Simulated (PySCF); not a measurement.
This PySCF input asks for the NMR shieldings of C₃H₁₂AsB₂N; the geometry comes from GFN2-xTB.

```python
import basis_set_exchange as bse
import numpy as np
from pyscf import gto, dft
from pyscf.prop import nmr

atoms = """
B     0.147798   -1.077286    2.098013
B     0.182019   -1.093798    0.444572
N     1.199367   -1.671212   -0.313497
As    1.755589    1.363694   -1.577544
C    -0.952844   -0.393485   -0.400864
C    -1.341544    1.039200   -0.094667
C    -2.309850   -0.061365    0.166142
H     0.582918   -0.187052    2.728346
H    -0.345703   -1.932360    2.733203
H     1.989100   -2.161345    0.071980
H     1.175526   -1.703378   -1.322397
H     1.821975    2.842225   -1.819832
H     3.251436    1.317066   -1.684817
H     1.885286    1.609462   -0.115922
H    -0.963376   -0.627719   -1.464781
H    -1.530900    1.707172   -0.924965
H    -0.878012    1.520429    0.754192
H    -2.505548   -0.330569    1.193550
H    -3.173041   -0.150429   -0.478172
"""
names = dict.fromkeys(["B", "N", "As", "C", "H"], "pcSseg-1")
basis = {el: gto.basis.parse(bse.get_basis(n, elements=[el], fmt="nwchem")) for el, n in names.items()}
mol = gto.M(atom=atoms, basis=basis, charge=0, verbose=0)
mf = dft.RKS(mol, xc="PBE0")
mf.grids.level = 2
mf.grids.alignment = dft.numint.BLKSIZE   # the property module wants whole blocks of grid points
mf.conv_tol = 1e-9
mf.kernel()

calc = nmr.RKS(mf)   # GIAO
C = mf.mo_coeff
Co = C[:, mf.mo_occ > 0]
resp = mf.gen_response(singlet=True, hermi=2)
def vind(x):   # induced exchange potential for any number of trial vectors
    d = np.einsum("pi,xij,qj->xpq", C, 2 * x.reshape(-1, C.shape[1], Co.shape[1]), Co, optimize=True)
    return np.einsum("xpq,pi,qj->xij", resp(d - d.transpose(0, 2, 1)), C, Co, optimize=True).ravel()
mo1, _ = nmr.rhf.solve_mo1(calc, with_cphf=vind)
sigma = calc.kernel(mo1)
for i, s in enumerate(sigma):   # ppm
    print("%2d %-2s %9.2f" % (i, mol.atom_pure_symbol(i), np.trace(s) / 3))
```

**Question.** Give the expected output.

**Answer.** 
```
 0 B     -14.68
 1 B      48.65
 2 N     154.45
 3 As   1960.29
 4 C     171.24
 5 C     177.59
 6 C     177.57
 7 H      21.47
 8 H      21.31
 9 H      28.11
10 H      27.50
11 H      29.51
12 H      29.56
13 H      29.67
14 H      31.69
15 H      31.06
16 H      31.45
17 H      31.67
18 H      30.90
```

These numbers come from an equivalent density-fitted implementation of the same equations, which agrees with the script to about 0.01 ppm for H and up to a few tenths of a ppm for heavy atoms, so last digits may differ.

Relativistic effects, spin–orbit coupling among them, are left out; they matter for As and for the light atoms bonded to it.

Size and cost of the density-fitted run: 203 basis functions, 71 s wall time on 1 thread of an Arm Neoverse N1, shared host; peak memory 0.85 GiB.
